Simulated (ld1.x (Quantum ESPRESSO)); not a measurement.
# chromium (Cr) RRKJ: all-electron and pseudo phase curves

* Element: Cr
* Generator: ld1.x (Quantum ESPRESSO) 7.5
* Type: norm-conserving RRKJ (Kleinman–Bylander form)
* Functional: PBEsol
* Relativity: scalar-relativistic
* Frozen core: [Ne]
* Valence charge: 14
* Reference configuration: 3s2 3p6 3d5 4s0.5 4p0 (charge +0.5)
* Partial waves: 3p (bound): rc 1.00 bohr; 3d (bound): rc 2.00 bohr; 3s (bound): rc 1.50 bohr
* Local potential: the s channel
* Core correction: none
* rho0: 0.01

Occupied shells without a wave of their own: 4s. They enter only through the test configuration that unscreens the potential.

The phase is arctan(r·u′/u) with u = r·R(r), unwrapped; energies in Ry, scanned from -8 to 5 Ry. A pole is an energy at which the radial function vanishes at the test radius. The pseudo phase is shifted by a multiple of π to meet the all-electron one at the reference energy, and phase errors are pseudo minus all-electron; the curves can meet again beyond the range given. Levels narrower than the energy grid can be missing from the lists of poles.

```json
{"channel": "s", "radius (bohr)": "2.21", "reference energy (Ry)": "-5.66", "poles, all-electron": "-5.60, 3.84", "poles, pseudo": "-5.60, 2.65", "unbroken range about the reference energy with phases within 0.05 rad": "below -1.4", "phase error 1 Ry above the reference energy (rad)": "-0.001"}
{"channel": "p", "radius (bohr)": "2.21", "reference energy (Ry)": "-3.58", "poles, all-electron": "-3.45, 4.97", "poles, pseudo": "-3.45, 4.38", "unbroken range about the reference energy with phases within 0.05 rad": "below -0.1", "phase error 1 Ry above the reference energy (rad)": "-0.002"}
{"channel": "d", "radius (bohr)": "2.21", "reference energy (Ry)": "-0.46", "poles, all-electron": "-0.02", "poles, pseudo": "-0.01", "unbroken range about the reference energy with phases within 0.05 rad": "below 1.4", "phase error 1 Ry above the reference energy (rad)": "+0.013"}
```

The potential misses its own reference levels by up to 0.7 eV.

Phases in the d channel:

```json
{"E (Ry)": "-8.00", "all-electron": "1.410", "pseudo": "1.410"}
{"E (Ry)": "-7.76", "all-electron": "1.407", "pseudo": "1.407"}
{"E (Ry)": "-7.52", "all-electron": "1.405", "pseudo": "1.405"}
{"E (Ry)": "-7.28", "all-electron": "1.402", "pseudo": "1.402"}
{"E (Ry)": "-7.04", "all-electron": "1.399", "pseudo": "1.399"}
{"E (Ry)": "-6.80", "all-electron": "1.396", "pseudo": "1.396"}
{"E (Ry)": "-6.56", "all-electron": "1.393", "pseudo": "1.393"}
{"E (Ry)": "-6.32", "all-electron": "1.389", "pseudo": "1.389"}
{"E (Ry)": "-6.08", "all-electron": "1.386", "pseudo": "1.386"}
{"E (Ry)": "-5.84", "all-electron": "1.382", "pseudo": "1.382"}
{"E (Ry)": "-5.60", "all-electron": "1.378", "pseudo": "1.378"}
{"E (Ry)": "-5.36", "all-electron": "1.374", "pseudo": "1.374"}
{"E (Ry)": "-5.12", "all-electron": "1.369", "pseudo": "1.369"}
{"E (Ry)": "-4.88", "all-electron": "1.364", "pseudo": "1.364"}
{"E (Ry)": "-4.64", "all-electron": "1.358", "pseudo": "1.358"}
{"E (Ry)": "-4.40", "all-electron": "1.352", "pseudo": "1.352"}
{"E (Ry)": "-4.16", "all-electron": "1.346", "pseudo": "1.346"}
{"E (Ry)": "-3.92", "all-electron": "1.338", "pseudo": "1.339"}
{"E (Ry)": "-3.68", "all-electron": "1.330", "pseudo": "1.331"}
{"E (Ry)": "-3.44", "all-electron": "1.321", "pseudo": "1.322"}
{"E (Ry)": "-3.20", "all-electron": "1.311", "pseudo": "1.312"}
{"E (Ry)": "-2.96", "all-electron": "1.300", "pseudo": "1.300"}
{"E (Ry)": "-2.72", "all-electron": "1.286", "pseudo": "1.287"}
{"E (Ry)": "-2.48", "all-electron": "1.270", "pseudo": "1.271"}
{"E (Ry)": "-2.24", "all-electron": "1.250", "pseudo": "1.252"}
{"E (Ry)": "-2.00", "all-electron": "1.226", "pseudo": "1.227"}
{"E (Ry)": "-1.76", "all-electron": "1.193", "pseudo": "1.195"}
{"E (Ry)": "-1.52", "all-electron": "1.147", "pseudo": "1.150"}
{"E (Ry)": "-1.28", "all-electron": "1.075", "pseudo": "1.079"}
{"E (Ry)": "-1.04", "all-electron": "0.943", "pseudo": "0.948"}
{"E (Ry)": "-0.80", "all-electron": "0.615", "pseudo": "0.622"}
{"E (Ry)": "-0.56", "all-electron": "-0.397", "pseudo": "-0.395"}
{"E (Ry)": "-0.32", "all-electron": "-1.255", "pseudo": "-1.254"}
{"E (Ry)": "-0.08", "all-electron": "-1.530", "pseudo": "-1.525"}
{"E (Ry)": "0.16", "all-electron": "-1.655", "pseudo": "-1.648"}
{"E (Ry)": "0.40", "all-electron": "-1.734", "pseudo": "-1.724"}
{"E (Ry)": "0.64", "all-electron": "-1.796", "pseudo": "-1.781"}
{"E (Ry)": "0.88", "all-electron": "-1.853", "pseudo": "-1.831"}
{"E (Ry)": "1.12", "all-electron": "-1.912", "pseudo": "-1.881"}
{"E (Ry)": "1.36", "all-electron": "-1.979", "pseudo": "-1.934"}
{"E (Ry)": "1.60", "all-electron": "-2.061", "pseudo": "-1.995"}
{"E (Ry)": "1.84", "all-electron": "-2.170", "pseudo": "-2.068"}
{"E (Ry)": "2.08", "all-electron": "-2.324", "pseudo": "-2.162"}
{"E (Ry)": "2.32", "all-electron": "-2.553", "pseudo": "-2.288"}
{"E (Ry)": "2.56", "all-electron": "-2.888", "pseudo": "-2.463"}
{"E (Ry)": "2.80", "all-electron": "-3.308", "pseudo": "-2.709"}
{"E (Ry)": "3.04", "all-electron": "-3.700", "pseudo": "-3.032"}
{"E (Ry)": "3.28", "all-electron": "-3.983", "pseudo": "-3.391"}
{"E (Ry)": "3.52", "all-electron": "-4.171", "pseudo": "-3.709"}
{"E (Ry)": "3.76", "all-electron": "-4.297", "pseudo": "-3.946"}
{"E (Ry)": "4.00", "all-electron": "-4.386", "pseudo": "-4.115"}
{"E (Ry)": "4.24", "all-electron": "-4.452", "pseudo": "-4.234"}
{"E (Ry)": "4.48", "all-electron": "-4.503", "pseudo": "-4.322"}
{"E (Ry)": "4.72", "all-electron": "-4.544", "pseudo": "-4.388"}
{"E (Ry)": "4.96", "all-electron": "-4.577", "pseudo": "-4.439"}
```

Run time: the calculation behind this took 2.3 s of wall time on one thread (processor not recorded).
